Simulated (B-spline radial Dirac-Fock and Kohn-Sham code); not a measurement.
**Elastic scattering of 1.96 keV positrons by neutral einsteinium**

Model: relativistic (Dirac) partial waves in the static field of the Dirac-Fock atom, without polarisation or absorption potentials. Program: a radial finite-basis atomic code.

```csv
θ (°),dσ/dΩ (a₀²/sr)
0,343
0.5,334
1,309
2,233
4,104
8,24.3
12,7.88
16,3.45
24,1.20
32,0.559
45,0.224
60,0.103
75,0.0574
90,0.0362
105,0.0253
120,0.0191
135,0.0156
150,0.0135
165,0.0124
180,0.0121
```

The total elastic cross section is 8.44 a₀², the first transport cross section 0.578 a₀² and the second, weighted with (3/2) sin²θ, 1.10 a₀². The mean deflection is ⟨1 − cos θ⟩ = 0.0685, and 1.5 % of the collisions scatter beyond 90°.

Values without a named source are computed, but for edge energies of neutral atoms, which are taken from tables.
